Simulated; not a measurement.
Reaction (ligand exchange at the In–S bond): `C[CH2][In]([NH2])[SH]` + HCl → `C[CH2][In]([NH2])[Cl]` + H₂S

Calculated with an electronic-structure code (gas phase, PBE0-D4/def2-TZVP geometries, no zero-point term in ΔE). CCSD(T)/CBS is the MP2 limit (def2-TZVPP, def2-QZVPP) plus CCSD(T) − MP2 in def2-TZVPP, frozen cores. This one scheme is used for every species. Functionals use def2-TZVPP. B3LYP here is the variant with VWN-RPA as its local correlation; programs differ in this. Elements past krypton have def2 core potentials. For In outer-core shells are correlated without core-valence functions, which leaves a few kJ/mol of doubt a bond. One conformer a species, not always the lowest.

```csv
level,ΔE (kcal/mol),difference from CCSD(T)/CBS
r2SCAN-D4,-9.4,-0.5
ωB97M-V,-9.4,-0.5
B2PLYP,-9.6,-0.7
PBE,-8.6,0.3
PBE0,-9.0,-0.1
B3LYP,-10.0,-1.1
HF/def2-TZVPP,-12.2,-3.3
CCSD(T)/def2-TZVPP,-8.5,0.4
MP2/def2-QZVPP,-8.5,0.4
HF/CBS(def2),-12.4,-3.5
CCSD(T)/CBS,-8.9,0
```

Largest T1 diagnostic among the species: 0.013.

In def2-TZVPP, CCSD(T) changes the Hartree–Fock value by +3.8 kcal/mol (the triples alone add +0.5 kcal/mol) and MP2 changes it by +4.0 kcal/mol.

CCSD(T)/CBS has its own doubt, a few kJ/mol and more with outer-core shells, so smaller differences from it don't rank the levels.

Wall-clock times of runs on species here (2 to 13 atoms): B97M-V/def2-TZVPP single point (2 runs), 0.55 to 0.7 s each on 2 threads; PBE0-D4/def2-TZVP relaxation (4 runs), 0.6 s to 3.7 min each on 2 threads, plus one NVIDIA H100 GPU for 2 of the runs. The processor was AMD EPYC 7R13 (where recorded). Some hosts and some GPUs were shared, so the times are rough. The program was a development build.
